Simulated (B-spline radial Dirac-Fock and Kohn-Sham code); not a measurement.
Electron momentum distribution of U⁷³⁺: Compton profiles

System: the U⁷³⁺ ion, [Ar] 3d1.

Model: the impulse approximation on relativistic Hartree-Fock (Dirac-Fock) wave functions, averaged over the configuration. Program: a B-spline atomic structure program. pz is in atomic units of momentum; subshell profiles are per electron, for a selection of subshells; open shells are spread over both j values by their weights.

| pz | J total | J 1s1/2 | J 2p3/2 | J 3d3/2 | J 3d5/2 |
| --- | --- | --- | --- | --- | --- |
| 0 | 0.4839 | 0.00743 | 0.0150 | 0.0222 | 0.0228 |
| 0.8 | 0.4828 | 0.00743 | 0.0150 | 0.0222 | 0.0228 |
| 1 | 0.4822 | 0.00743 | 0.0150 | 0.0222 | 0.0228 |
| 1.2 | 0.4815 | 0.00743 | 0.0150 | 0.0222 | 0.0228 |
| 1.4 | 0.4806 | 0.00742 | 0.0150 | 0.0222 | 0.0228 |
| 1.6 | 0.4796 | 0.00742 | 0.0150 | 0.0222 | 0.0228 |
| 1.8 | 0.4784 | 0.00742 | 0.0150 | 0.0222 | 0.0228 |
| 2 | 0.4771 | 0.00742 | 0.0150 | 0.0222 | 0.0228 |
| 2.5 | 0.4733 | 0.00742 | 0.0150 | 0.0222 | 0.0228 |
| 3 | 0.4686 | 0.00741 | 0.0150 | 0.0222 | 0.0228 |
| 4 | 0.4567 | 0.00740 | 0.0150 | 0.0222 | 0.0228 |
| 5 | 0.4415 | 0.00738 | 0.0150 | 0.0221 | 0.0228 |
| 7 | 0.4026 | 0.00733 | 0.0149 | 0.0220 | 0.0227 |
| 10 | 0.3310 | 0.00723 | 0.0147 | 0.0213 | 0.0218 |
| 15 | 0.2182 | 0.00699 | 0.0137 | 0.0177 | 0.0178 |
| 20 | 0.1472 | 0.00668 | 0.0120 | 0.0122 | 0.0119 |
| 30 | 0.08253 | 0.00589 | 0.00761 | 0.00394 | 0.00360 |
| 40 | 0.04888 | 0.00500 | 0.00408 | 0.00108 | 0.000914 |
| 60 | 0.01853 | 0.00333 | 0.000998 | 9.44e-05 | 6.96e-05 |
| 100 | 0.004562 | 0.00132 | 7.79e-05 | 2.43e-06 | 1.34e-06 |

J(0) = 0.4839. The 3p3/2 subshell gives the largest part, 29 %.

Mean momentum ⟨p⟩ by subshell (a.u.): 1s1/2 111, 2s1/2 40.0, 2p1/2 51.7, 2p3/2 41.8, 3s1/2 21.3, 3p1/2 25.1, 3p3/2 22.2, 3d3/2 26.5, 3d5/2 25.6.

Values without a named source are computed, but for edge energies of neutral atoms, which are taken from tables.
